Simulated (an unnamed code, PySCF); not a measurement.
Reaction 2 R1 → P1, each structure at its B3LYP-D3(BJ)/def2-SVP stationary point, reached from a drawn start (curvature not checked).
P1: C12H12 (SMILES C12C3C4C1C1C4C4C5C3C2C5C14), charge 0, multiplicity 1.
R1: C6H6 (SMILES c1ccccc1), charge 0, multiplicity 1.

P less R. No zero-point or thermal terms.

Frozen-core correlation throughout.

Run with the unnamed code; PySCF for M06-2X and the D3/D4 terms. No computed number here is a measurement.

| level | reaction energy (kcal/mol) |
|---|---|
| HF/cc-pVDZ | 137.38 |
| BLYP-D3(BJ)/def2-TZVPP | 144.20 |
| B3LYP/def2-TZVPP | 143.90 |
| PBE0/def2-TZVPP | 108.18 |
| PBE0-D3(BJ)/def2-TZVPP | 103.04 |
| M06-2X/def2-TZVPP | 117.30 |
| wB97X-V/def2-TZVPP | ___ |
| MP2/cc-pVQZ | ___ |
| CCSD(T)/cc-pVDZ | ___ |

Problem. Some entries are withheld; supply them.

Solution. 
- wB97X-V/def2-TZVPP, reaction energy (kcal/mol): 96.43
- MP2/cc-pVQZ, reaction energy (kcal/mol): 113.91
- CCSD(T)/cc-pVDZ, reaction energy (kcal/mol): 108.90
